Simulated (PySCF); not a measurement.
Bonds to the group Y in Y-Sn(OCH3)3. Isolated molecules, 0 K electronic values unless said otherwise. Each species was relaxed from one start; no search for lower structures was made at this level. In the def2 sets, heavy atoms carry core potentials. Strings in code marks are SMILES.

The HOMO from two functionals at the same geometries (PBE0-D3(BJ)/def2-SVP), both in PySCF: PBE-D3(BJ)/def2-SVP and CAM-B3LYP-D3(BJ)/def2-SVP. 

```
species                                             CAM-B3LYP-D3(BJ)/def2-SVP (eV)
--------------------------------------------------  ------------------------------
Y = isopropyl                                                                -8.64
Y = n-butyl (`CCC[CH2][Sn]([O]C)([O]C)[O]C`)                                 -8.69
Y = tert-butyl (`C[O][Sn]([O]C)([O]C)[C](C)(C)C`)                            -8.52
Y = allyl (`C=C[CH2][Sn]([O]C)([O]C)[O]C`)                                   -8.31
Y = trifluoromethyl                                                          -9.31
Y = cyclopentyl (`C[O][Sn]([O]C)([O]C)[CH]1CCCC1`)                           -8.66
```

What does PBE-D3(BJ)/def2-SVP give for each?


- Y = isopropyl: -5.68
- Y = n-butyl (`CCC[CH2][Sn]([O]C)([O]C)[O]C`): -5.69
- Y = tert-butyl (`C[O][Sn]([O]C)([O]C)[C](C)(C)C`): -5.64
- Y = allyl (`C=C[CH2][Sn]([O]C)([O]C)[O]C`): -5.72
- Y = trifluoromethyl: -6.20
- Y = cyclopentyl (`C[O][Sn]([O]C)([O]C)[CH]1CCCC1`): -5.68
Over these rows, drawn at random from the members with no instability flagged (it was tested for open shells, ions and some series alone), PBE minus CAM-B3LYP-D3(BJ): mean +2.92 eV, from +2.59 eV to +3.11 eV.
